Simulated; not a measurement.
`C[CH2][In]([F])[Cl]` + `[SiH3]N[SiH3]` → `[F][In]([Cl])[N]([SiH3])[SiH3]` + `CC` at 700 K and 1 bar (ligand exchange at the In–C bond).

Isolated molecules relaxed with PBE0-D4/def2-TZVP; ΔE leaves out vibrations. CCSD(T)/CBS adds triple-zeta CCSD(T) − MP2 to the extrapolated MP2 energy (def2 sets, frozen cores). This one scheme is used for every species. Elements past krypton have def2 core potentials. For In outer-core shells are correlated without core-valence functions, which leaves a few kJ/mol of doubt a bond. Each species was taken in one conformer, which may not be the lowest.

| species | CCSD(T)/CBS energy (Eh) | H − E (kJ/mol) | S (J/(mol·K)) |
| --- | --- | --- | --- |
| `C[CH2][In]([F])[Cl]` | -828.58684 | 256.1 | 510.8 |
| `[SiH3]N[SiH3]` | -637.10515 | 245.5 | 444.4 |
| `[F][In]([Cl])[N]([SiH3])[SiH3]` | -1385.98629 | 263.6 | 624.9 |
| `CC` | -79.71954 | 238.1 | 289.3 |

H − E and S are ideal-gas, rigid-rotor, harmonic terms from PBE0-D4/def2-TZVP, for one conformer and one mirror image of each species. 1 Eh = 2625.50 kJ/mol, R = 8.31446 J/(mol·K).

**Question.** By hand: ΔE, ΔH, ΔS and ΔG.

**Answer.** ΔE = (-1385.98629) + (-79.71954) − (-828.58684) − (-637.10515) = -0.01384 Eh = -36.3 kJ/mol. Δ(H − E) = 263.6 + 238.1 − 256.1 − 245.5 = 0.1, so ΔH = -36.2 kJ/mol. ΔS = 624.9 + 289.3 − 510.8 − 444.4 = -41.0 J/(mol·K). ΔG = -36.2 − 700 × (-41.0)/1000 = -7.5 kJ/mol.

**Question.** By hand: the equilibrium constant, and the temperature at which ΔG would vanish if ΔH and ΔS stayed fixed.

**Answer.** log₁₀ K = −ΔG/(RT ln 10) = 0.6. ΔG = 0 at ΔH/ΔS = 883 K.

TΔS isn't small against ΔH here. A doubt of 5 kJ/mol in ΔE shifts log₁₀ K by 0.4 here. Other conformers and mirror images would add mixing entropy, several J/(mol·K) or more a flexible species. Modes under 60 cm⁻¹, often nearly free rotors, make the harmonic entropy too high. These are equilibria of isolated gas molecules and say nothing of rates. Largest T1 diagnostic: 0.015 (customary marks: 0.02 for closed shells, 0.045 for open ones).

Wall-clock times of runs on species here (8 to 12 atoms): PBE0-D4/def2-TZVP relaxation (4 runs), 2.7 to 91 s each on 2 to 4 threads, plus one NVIDIA H100 GPU for one of the runs; PBE0-D4/def2-TZVP vibrational analysis (4 runs), 20 s to 3.2 min each on 2 to 4 threads, plus one NVIDIA H100 GPU for one of the runs. They ran on AMD EPYC 7R13 or Arm Neoverse V2 (where recorded). Some hosts and some GPUs were shared with other jobs. The program was a development build.
